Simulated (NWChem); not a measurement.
|  | SMILES | formula | geometry optimised at |
|---|---|---|---|
| A | c1c(cc[c]c1)N | C6H6N, doublet | PBE-D3(BJ)/def2-SVP, spin-unrestricted |
| B | C[CH]OCC | C4H9O, doublet | PBE-D3(BJ)/def2-SVP, spin-unrestricted |
| C | [c]1c[nH]cn1 | C3H3N2, doublet | PBE0/def2-SVP, spin-unrestricted |
| D | [Si]#N | SiN, doublet | PBE0/def2-SVP, spin-unrestricted |

**Question.** Rank by dipole moment, lowest first, as NWChem gives it at PBE/def2-SVP. Flexible species stand in one conformer each, which need not be the lowest.

**Answer.** B (1.01 D), D (2.31 D), A (2.71 D), C (4.21 D)
